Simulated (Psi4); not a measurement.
C₄H₁₀O, charge -1, doublet, at the geometry of the source list (a state made from the parent by changing its charge; the spin is typed, not shown lowest) (a gas-phase anion, which may not be bound at this level). Base run: HF/STO-3G (Psi4).

The Psi4 input:
```
memory 2 GB

molecule mol {
-1 2
  C    -2.190600   -0.095300    0.218000
  C    -0.858500   -0.043400   -0.519600
  C     0.318500    0.018700    0.448800
  C     1.656000    0.070900   -0.280600
  O     2.690100    0.126600    0.681200
  H    -2.236900   -0.973200    0.857800
  H    -3.016900   -0.139200   -0.487100
  H    -2.315300    0.787600    0.840100
  H    -0.837200    0.833500   -1.170700
  H    -0.758800   -0.927800   -1.153100
  H     0.236900    0.903200    1.081900
  H     0.315200   -0.856800    1.099500
  H     1.690000    0.957400   -0.931500
  H     1.769200   -0.821900   -0.913700
  H     3.538400    0.159800    0.229000
}

set basis sto-3g
set reference uhf

energy('scf')
print_variables()
```

Each row names what was changed in the base input (with any setting that the change needs).

```tsv
change	ΔE vs base (mEh)	point group used	SCF cycles
base	0.000	c1	14
molecule keys = no_reorient	0.000	c1	14
molecule keys = symmetry c1, no_reorient, no_com	0.000	c1	14
jitter_ang = 0.002	-0.672	c1	14
molecule keys = symmetry c1	0.000	c1	14
```

Open shells are given as the SCF converged; they aren't shown to be the lowest states, and a large step between rows can be another state.

A gas-phase anion may not be bound at this level; its values then depend on the basis.
